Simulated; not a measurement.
Cost and result for the atomization energy of CH6Al2Si (10 atoms, 12 bonds).

Cartesian coordinates in Å:
```
Al 0.117 0.934 -1.431
C 0.134 -0.712 -0.556
Al 0.838 0.525 1.008
Si -1.007 -0.882 0.932
H 0.319 1.908 -0.038
H 0.194 1.729 -2.785
H 0.477 -1.602 -1.081
H 2.233 0.934 1.624
H -2.461 -0.624 0.743
H -0.843 -2.210 1.584
```

The species carries charge 0 and has multiplicity 1. The bonds changed during the relaxation, so this is another structure than the one it started from. The structure was optimised at the PBE0-D4/def2-TZVP level. Program: an electronic-structure code. All runs use 2 threads of an Arm Neoverse V1 on a shared host. Times are those of one run each, without the atoms' runs, and a repeat can differ threefold. Electronic energies, without spin–orbit coupling; frozen cores. CCSD(T)/CBS adds CCSD(T) − MP2 in def2-TZVPP to the MP2 limit, and its time is that of the two runs behind it. T1 = 0.015. HSE06 is the plane-wave form, built on full-range PBE exchange.

CCSD(T)/CBS is a level of theory with its own doubt, some kJ/mol a heavy atom from the limit and from the frozen cores, so smaller differences don't rank the functionals.

```csv
level,functions,wall time,atomization (kJ/mol),difference from CCSD(T)/CBS,per bond
LDA (SPW92)/def2-TZVPP,241,2.3 s,3254.4,337.0,28.1
CCSD(T)/def2-SVP,98,3 s,2734.2,-183.2,-15.3
PBE-D4/def2-TZVPP (with forces),241,4.6 s,2909.3,-8.1,-0.7
PBE0-D4/def2-TZVPP,241,5.5 s,2895.7,-21.7,-1.8
HSE06-D4/def2-TZVPP,241,6 s,2897.1,-20.3,-1.7
r2SCAN-D4/def2-TZVPP (with forces),241,9 s,2938.1,20.7,1.7
r2SCANh-D4/def2-TZVPP,241,9.5 s,2925.7,8.3,0.7
PBE-QIDH/def2-TZVPP,241,10 s,2892.9,-24.5,-2.0
B97M-V/def2-TZVPP,241,16 s,2980.0,62.6,5.2
ωB97M-V/def2-TZVPP (with forces),241,21 s,2914.8,-2.6,-0.2
MP2/def2-QZVPP,447,32 s,2895.0,-22.4,-1.9
CCSD(T)/def2-TZVPP,241,8 min,2838.6,-78.8,-6.6
CCSD(T)/CBS(def2),–,8.5 min,2917.4,0.0,0.0
```

The D4 term adds +40.0 kJ/mol with B3LYP and +20.8 kJ/mol with PBE0; it sums over pairs of atoms, weighted by their polarisabilities, and B3LYP, whose exchange is more repulsive, gets the larger term. At CCSD(T), def2-SVP lies −183.2 kJ/mol from the extrapolated value and def2-TZVPP −78.7 kJ/mol: correlation converges slowly with the basis, and small sets miss more of it in the bonded molecule than in its fragments. From BLYP to BHLYP (50 % exact exchange), in def2-TZVPP and without D4, the atomization energy moves by +12.8 kJ/mol.

B3LYP here is the variant with VWN-RPA as its local correlation; programs differ in this.
